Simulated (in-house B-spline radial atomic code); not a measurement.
Successive ionisation energies of curium; each step leads to the configuration of the next row (after the last: [Kr] 4d10 4f14 5s2 5p1/2(1)). Dirac energy differences include first-order Breit, QED and recoil terms. NIST's values go from ground level to ground level; the uncertainty of those that are theory runs from under 0.1 % in few-electron ions to several per cent in heavy many-electron ones. Computed with a radial B-spline atomic code at the basis-set limit: Dirac-Hartree-Fock, jj configuration that fills j = l - 1/2 first, finite nuclei.

A number in brackets counts the electrons of a j subshell.

```
  ion                         configuration  ionisation energy (eV)  tabulated value (eV)    tabulated kind  computed minus tabulated (eV)  highest orbital  largest mean radius (bohr)
Cm14+  [Xe] 4f14 5d10 5f5/2(1) 6s2 6p1/2(1)                   247.3                   253  tabulated theory                           -5.7            5f5/2                      1.2432
Cm15+           [Xe] 4f14 5d10 5f5/2(1) 6s2                   262.5                   272  tabulated theory                           -9.5            5f5/2                      1.1685
Cm16+                    [Xe] 4f14 5d10 6s2                   311.2                   311  tabulated theory                            0.2            6s1/2                      1.1521
Cm17+                    [Xe] 4f14 5d10 6s1                   331.9                   332  tabulated theory                           -0.1            6s1/2                      1.1399
Cm18+                        [Xe] 4f14 5d10                   460.4                   460  tabulated theory                            0.4            5d5/2                     0.76312
Cm19+           [Xe] 4f14 5d3/2(4) 5d5/2(5)                       ?                     ?  tabulated theory                              ?                ?                           ?
Cm20+           [Xe] 4f14 5d3/2(4) 5d5/2(4)                       ?                     ?  tabulated theory                              ?                ?                           ?
Cm21+           [Xe] 4f14 5d3/2(4) 5d5/2(3)                   549.2                   550  tabulated theory                           -0.8            5d5/2                     0.74127
Cm22+           [Xe] 4f14 5d3/2(4) 5d5/2(2)                   579.6                   580  tabulated theory                           -0.4            5d5/2                     0.73453
Cm23+           [Xe] 4f14 5d3/2(4) 5d5/2(1)                   610.4                   611  tabulated theory                           -0.6            5d5/2                     0.72797
Cm24+                    [Xe] 4f14 5d3/2(4)                   657.4                   657  tabulated theory                            0.4            5d3/2                     0.70416
Cm25+                    [Xe] 4f14 5d3/2(3)                       ?                     ?  tabulated theory                              ?                ?                           ?
Cm26+                    [Xe] 4f14 5d3/2(2)                   722.1                   723  tabulated theory                           -0.9            5d3/2                     0.69188
Cm27+                    [Xe] 4f14 5d3/2(1)                   755.1                   755  tabulated theory                            0.1            5d3/2                     0.68618
Cm28+                             [Xe] 4f14                   903.3                   910  tabulated theory                           -6.7            5p3/2                     0.65162
Cm29+  [Kr] 4d10 4f14 5s2 5p1/2(2) 5p3/2(3)                   938.4                   950  tabulated theory                          -11.6            5p3/2                     0.64708
Cm30+  [Kr] 4d10 4f14 5s2 5p1/2(2) 5p3/2(2)                   973.8                   990  tabulated theory                          -16.2            5p3/2                       0.643
Cm31+  [Kr] 4d10 4f14 5s2 5p1/2(2) 5p3/2(1)                  1009.5                  1030  tabulated theory                          -20.5            5p3/2                       0.639
Cm32+           [Kr] 4d10 4f14 5s2 5p1/2(2)                  1137.9                  1140  tabulated theory                           -2.1            5p1/2                     0.58283
```

Fill in the row of Cm19+.

ionisation energy (eV): 489.6; tabulated value (eV): 489; computed minus tabulated (eV): 0.6; highest orbital: 5d5/2; largest mean radius (bohr): 0.75535.

Fill in the row of Cm20+.

ionisation energy (eV): 519.2; tabulated value (eV): 518; computed minus tabulated (eV): 1.2; highest orbital: 5d5/2; largest mean radius (bohr): 0.74821.

Fill in the row of Cm25+.

ionisation energy (eV): 689.5; tabulated value (eV): 689; computed minus tabulated (eV): 0.5; highest orbital: 5d3/2; largest mean radius (bohr): 0.69772.

Time and hardware: 20 timed runs behind this took 0.65 to 2.3 s of wall time each (median 1.2 s), on one thread (processor not recorded).
